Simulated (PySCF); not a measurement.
## Telling isomers of C7H10N2 apart by NMR

- NMR shieldings at PBE0/pcSseg-1/GIAO
- geometry from GFN2-xTB
- code: PySCF 2.14.0 with density-fitted response routines
- non-relativistic Hamiltonian, rapidly exchanging positions averaged, one computed conformer, isolated molecule

Scale: ¹H (σ = 31.72 ppm) and ¹³C (σ = 186.93 ppm) against TMS (reference shieldings calculated alike). Where no couplings were computed, multiplicities follow the n + 1 count of equivalent neighbours, and m marks all less simple cases (inequivalent or close neighbours, rings, F or P nearby). Shifts are as computed. Against solution values, carbons near 30 ppm lie about +3 ppm off and those near 130 ppm about +5 ppm. Of 1211 compounds with measured shifts, 218 miss one by over three times the rms of a fit or turn the order of signals round; such compounds aren't used in these exercises. OH and NH positions are gas-phase values without hydrogen bonding to other molecules.

(1) Tabulate the signals of `CN(C)c1cccnc1`, `CN(N)c1ccccc1`, `C=Cc1c(C)cnn1C`, `C/C=C/[C@H](C#N)/C=N/C` and their relative energies.

(2) What is the quickest way to tell CN(C)c1cccnc1 from CN(N)c1ccccc1?

(3) What is the quickest way to tell CN(C)c1cccnc1 from C=Cc1c(C)cnn1C?

(4) What is the quickest way to tell CN(C)c1cccnc1 from C/C=C/[C@H](C#N)/C=N/C?

## Answers

(1) 
| SMILES | carbon types | δC | δH | E rel. (kcal/mol) |
| --- | --- | --- | --- | --- |
| CN(C)c1cccnc1 | 1×C 4×CH 2×CH3 | 147.0, 142.9, 137.6, 128.3, 120.0, 42.2 | 8.34 (d, 1H), 8.24 (s, 1H), 7.27 (m, 1H), 6.81 (d, 1H), 3.10 (s, 6H) | 0.0 |
| CN(N)c1ccccc1 | 1×C 5×CH 1×CH3 | 154.7, 134.9, 121.5, 113.4, 45.0 | 7.52 (m, 2H), 6.96 (t, 1H), 6.61 (d, 2H), 3.57 (br s, 2H), 3.40 (s, 3H) | 12.4 |
| C=Cc1c(C)cnn1C | 2×C 2×CH 1×CH2 2×CH3 | 142.8, 139.9, 131.7, 122.7, 119.3, 38.2, 14.7 | 7.28 (s, 1H), 6.95 (m, 1H), 5.76 (m, 1H), 5.55 (m, 1H), 3.97 (s, 3H), 2.35 (s, 3H) | 10.4 |
| C/C=C/[C@H](C#N)/C=N/C | 1×C 4×CH 2×CH3 | 160.6, 141.1, 130.0, 122.2, 50.4, 45.0, 22.3 | 7.53 (d, 1H), 6.04 (m, 1H), 5.68 (m, 1H), 3.74 (m, 1H), 3.64 (s, 3H), 1.94 (d, 3H) | 31.5 |

Energies are electronic energies at PBE0/pcSseg-1 on these geometries, without zero-point or thermal terms, each for the one conformer computed, which needn't be the lowest.

(2) Count the carbon signals: 6 against 5. The first has an aromatic CH next to a ring nitrogen at 142.9 ppm, the second an aromatic carbon bearing nitrogen (C) at 154.7 ppm. Their most deshielded carbons lie at 147.0 and 154.7 ppm. In the proton spectra the most deshielded non-exchanging signals are 8.34 (d, 1H) and 7.52 (m, 2H).

(3) Count the carbon signals: 6 against 7. The first has an aromatic CH at 120.0 ppm, the second a terminal =CH2 carbon at 119.3 ppm. Their most deshielded carbons lie at 147.0 and 142.8 ppm. In the proton spectra the most deshielded non-exchanging signals are 8.34 (d, 1H) and 7.28 (s, 1H).

(4) Count the carbon signals: 6 against 7. The first has an aromatic carbon bearing nitrogen (C) at 147.0 ppm, the second an allylic sp3 CH at 45.0 ppm. Their most deshielded carbons lie at 147.0 and 160.6 ppm. In the proton spectra the most deshielded non-exchanging signals are 8.34 (d, 1H) and 7.53 (d, 1H).

Time and hardware: 4 timed runs behind this (PBE0/pcSseg-1 NMR shielding; inputs of 19 atoms) took 28 s to 1.7 min of wall time each, on one thread of Arm Neoverse V1 or Intel Xeon Platinum 8488C (where recorded). Some hosts were shared with other jobs, which can slow a run.
